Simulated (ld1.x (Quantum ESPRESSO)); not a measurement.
## PBE PAW dataset for plutonium, scalar-relativistic all-electron reference.

- Element: Pu
- Generator: ld1.x (Quantum ESPRESSO) 7.5
- Type: PAW
- Functional: PBE
- Relativity: scalar-relativistic
- Frozen core: [Xe] 4f14 5d10
- Valence charge: 16
- Reference configuration: 5f6 6s2 6p6 6d0 7s2 7p0
- Partial waves: 6s (bound): rcut 2.05, rcutus 2.15 bohr; 7s (bound): rcut 2.05, rcutus 2.15 bohr; 6p (bound): rcut 2.30, rcutus 2.55 bohr; 7p (bound, empty): rcut 2.30, rcutus 2.55 bohr; 6d (bound, empty): rcut 3.65, rcutus 4.25 bohr; 6d channel at 0.45 Ry: rcut 3.65, rcutus 4.25 bohr; 5f (bound): rcut 1.60, rcutus 1.80 bohr; 5f channel at 3.1 Ry: rcut 1.60, rcutus 1.80 bohr
- Local potential: all-electron potential smoothed inside 2.10 bohr (lloc = -1)
- Core correction: Bessel-smoothed model core inside 2.12 bohr
- Augmentation charge: PSQ, inside the norm-conserving radii

Poles of the logarithmic derivatives, all-electron (AE) and pseudo (PS). s: poles at 0.1, 2.9 (AE) and 0.1, 2.0, 3.7 (PS) Ry. p: poles at -1.6, 0.9, 4.0 (AE) and -1.6, 0.9, 4.0 (PS) Ry. d: poles at 0.1, 2.1 (AE) and -0.6, 0.1, 1.2 (PS) Ry. f: poles at -0.1, 1.6, 4.1 (AE) and -0.1, 1.6, 4.1 (PS) Ry. Test radius 4.60 bohr.

* Configuration tests: test run stopped at test 7 of 7 (negative rho)
* Lowest eigenvalue of the overlap operator: -1.68 (d channel); it is negative, so in a basis up to 400 Ry S is not positive definite and the file is unfit for use
* Density cutoff estimated by the generator: 251 Ry

The ghost test of this file was not conclusive. Its overlap operator is not positive definite in a basis up to 400 Ry (lowest eigenvalue d -1.68), so the file is unfit for use: the generalised eigenproblem breaks down once the basis is large enough, and its test numbers describe a broken file.

The run behind this took 3.5 s on one thread (processor not recorded).
